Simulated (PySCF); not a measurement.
Al2(mu-NMe2)2(H)4 (C4H16Al2N2), SMILES [AlH2][N](C)C.C[N]([AlH2])C (of the two monomers; the molecule is their bridged dimer), neutral, multiplicity 1. Atoms are numbered in the order given.

```xyz
24

Al    -1.3938     0.0000     0.0036
Al     1.3938     0.0000     0.0036
N      0.0000    -1.3935    -0.0002
C      0.0000    -2.2292    -1.2130
C      0.0000    -2.2371     1.2072
H     -0.8946    -2.8756    -1.2490
H      0.8946    -2.8756    -1.2490
H      0.0000    -1.5970    -2.1126
H      0.8946    -2.8838     1.2389
H     -0.8946    -2.8838     1.2389
H      0.0000    -1.6107     2.1108
H     -2.1663     0.0000    -1.3916
H     -2.1580     0.0000     1.4033
N      0.0000     1.3935    -0.0002
C      0.0000     2.2292    -1.2130
C      0.0000     2.2371     1.2072
H      0.8946     2.8756    -1.2490
H     -0.8946     2.8756    -1.2490
H      0.0000     1.5970    -2.1126
H     -0.8946     2.8838     1.2389
H      0.8946     2.8838     1.2389
H      0.0000     1.6107     2.1108
H      2.1663     0.0000    -1.3916
H      2.1580     0.0000     1.4033
```
Charge 0, spin multiplicity 1.

Coordinates come from a ωB97X-D3(BJ)/def2-SVP optimisation. The isomer is the one that the SMILES or the coordinates give; other isomers of the formula were not compared.

Method: TDA-PBE/def2-SVP (PySCF).

Vertical excitations. The molecule is in vacuum. State labels are in the subgroup C2v.

Problem. Give excitation energies, oscillator strengths and character. (The exact figures need the calculation; the answer reports its results.)

Solution. 
| state | symmetry | energy (eV) | λ (nm) | f | main pairs |
|---|---|---|---|---|---|
| S1 | A2 | 5.56 | 223 | 0.000 | HOMO→LUMO 100 % |
| S2 | A2 | 5.95 | 208 | 0.000 | HOMO−1→LUMO 100 % |
| S3 | B2 | 5.98 | 207 | 0.000 | HOMO−2→LUMO 100 % |
| S4 | B1 | 6.01 | 206 | 0.004 | HOMO−3→LUMO 98 % |
| S5 | B1 | 6.27 | 198 | 0.027 | HOMO→LUMO+1 98 % |
| S6 | B1 | 6.61 | 188 | 0.000 | HOMO−1→LUMO+1 98 % |
| S7 | A2 | 6.64 | 187 | 0.000 | HOMO−3→LUMO+1 100 % |
| S8 | A1 | 6.68 | 186 | 0.035 | HOMO−2→LUMO+1 96 % |
| S9 | B2 | 6.99 | 177 | 0.079 | HOMO→LUMO+2 91 % |
| S10 | B1 | 7.06 | 175 | 0.030 | HOMO→LUMO+3 98 % |
| T1 | A2 | 5.42 | 229 | 0 | HOMO→LUMO 100 % |
| T2 | A2 | 5.73 | 216 | 0 | HOMO−1→LUMO 99 % |
| T3 | B2 | 5.76 | 215 | 0 | HOMO−2→LUMO 99 % |
| T4 | B1 | 5.79 | 214 | 0 | HOMO−3→LUMO 99 % |
Triplets are in the Tamm–Dancoff approximation.
